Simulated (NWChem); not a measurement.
```tsv
	SMILES	formula	geometry optimised at
A	B[SeH]	BH3Se	PBE-D3(BJ)/def2-SVP
B	[SiH3]N([SiH3])[SiH3]	Si3NH9	B3LYP/6-31G* (spherical d)
C	[Sb]#[Sb]	Sb2	PBE0/def2-SVP
D	[Br][Sb]([Br])[Br]	SbBr3	PBE0/def2-SVP
```

Rank by vertical ionisation energy (ΔSCF), lowest first, as NWChem gives it at B3LYP/def2-SVPD; def2 core potentials past Kr.

C (8.58 eV), B (9.34 eV), D (9.96 eV), A (10.37 eV)
